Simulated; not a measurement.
The numbers below are computed, except where a source is named.
All-electron atom: Db3+ in [Rn] 5f14 6d2.

Code: a radial shooting solver on a logarithmic mesh with Libxc functionals. Model: scalar-relativistic Kohn-Sham, r2SCAN, spin-polarised, spherical densities, finite nucleus; open shells are filled with parallel spins first (spin-orbit coupling, left out, can overturn this in heavy ions); meta-GGA in the generalised Kohn-Sham scheme; Fermi nuclear charge, rms radius 5.96 fm (estimated from 0.836 A^(1/3) + 0.57 fm).

Energy parts (hartree):
total: -39451.3952
kinetic: 49659.7542
electron-nucleus: -102758.6331
Hartree: 14250.0112
exchange-correlation: -602.5275

Orbitals (lengths in bohr, moments of r in powers of bohr):
orbital  occ.  eigenvalue (hartree)   <1/r>
1s up       1             -5946.865   159.7
1s down     1             -5946.866   159.7
2s up       1             -1176.009   37.75
2s down     1             -1176.007   37.75
2p up       3             -921.7822   28.73
2p down     3             -921.7800   28.73
3s up       1             -310.5048   13.68
3s down     1             -310.5050   13.68
3p up       3             -241.7604   11.21
3p down     3             -241.7605   11.21
3d up       5             -193.9805   10.19
3d down     5             -193.9794   10.19
4s up       1             -86.21337   5.989
4s down     1             -86.21209   5.989
4p up       3             -63.84730   5.047
4p down     3             -63.84646   5.047
4d up       5             -45.54906   4.535
4d down     5             -45.54777   4.535
4f up       7             -27.68396   4.185
4f down     7             -27.68271   4.185
5s up       1             -21.45943   2.786
5s down     1             -21.45504   2.786
5p up       3             -14.22784   2.337
5p down     3             -14.22476   2.337
5d up       5              -7.78699   1.980
5d down     5              -7.78501   1.979
5f up       7              -1.88095   1.467
5f down     7              -1.87061   1.474
6s up       1              -4.14226   1.203
6s down     1              -4.12434   1.210
6p up       3              -2.40093  0.9230
6p down     3              -2.35375  0.9350
6d up       2              -1.02652  0.6174
6d down     0              -0.94315  0.6250

The highest occupied level is 6d up at -27.933 eV. For comparison, the ionisation energy in NIST's Atomic Spectra Database is 33 eV (theoretical). In exact Kohn-Sham theory the highest level is minus the ionisation energy, but local and semilocal functionals leave it too shallow, through self-interaction and a potential that decays too fast; potentials with the right tail come closer. The density falls to 0.001 e/bohr^3 at r = 3.57 bohr. Spin moment in Bohr magnetons: 2. Summed over all electrons, <r^2> = 50.05 bohr^2, which gives a Langevin (diamagnetic) susceptibility term of -39.6 x 10^-6 cm^3/mol. The electron density at the nucleus is 2.136e+07 e/bohr^3 (large components only). The spin density at the nucleus is -79.74 e/bohr^3 (1s 0.11, 2s -4.74, 3s 2.49, 4s 4.31, 5s 1.21, 6s -83.13).

Time and hardware: the run behind this needed 0.36 s (wall time) on one thread (processor not recorded).
